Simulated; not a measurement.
Values are calculated unless marked as measured or tabulated.
U, configuration [Rn] 5f3 6d0.75 7s2 6f0.25 (fractional occupations, a model configuration). Code: a radial shooting solver on a logarithmic mesh with Libxc functionals. Model: Dirac Kohn-Sham, LDA (Slater exchange, VWN5 correlation), spin-unpolarised, spherical densities, finite nucleus; open shells fill j = l - 1/2 first; Fermi nuclear charge, rms radius 5.8571 fm.

Normalised radial functions P(r) = r R(r) (large component), r in bohr:

```
   r/bohr * 5f5/2 (the largest magnitude, 0.828, reaches the edge; | marks zero)
 0.003817                             *
 0.005604                             *
 0.008294                             *
  0.01227                             *
  0.01802                             *
  0.02667                             *
  0.03916                             *
  0.05795                             |*
  0.08508                             |   *
   0.1259                             |       *
   0.1863                             |            *
   0.2736                             |            *
   0.4049                             |  *
   0.5944               *             |
   0.8797  *                          |
    1.291  *                          |
    1.911           *                 |
    2.829                    *        |
    4.153                         *   |
    6.146                            *|
    9.023                             *
    13.35                             *
    19.61                             *
    29.01                             *
    42.94                             *
    63.04                             *
     93.3                             *
```

5f5/2: eigenvalue -5.062 eV, 1 radial node at r = 0.435 bohr, <r> = 1.48 bohr, 90 % of the charge inside 2.43 bohr.

The calculation behind this needed 0.38 s on one thread (processor not recorded).
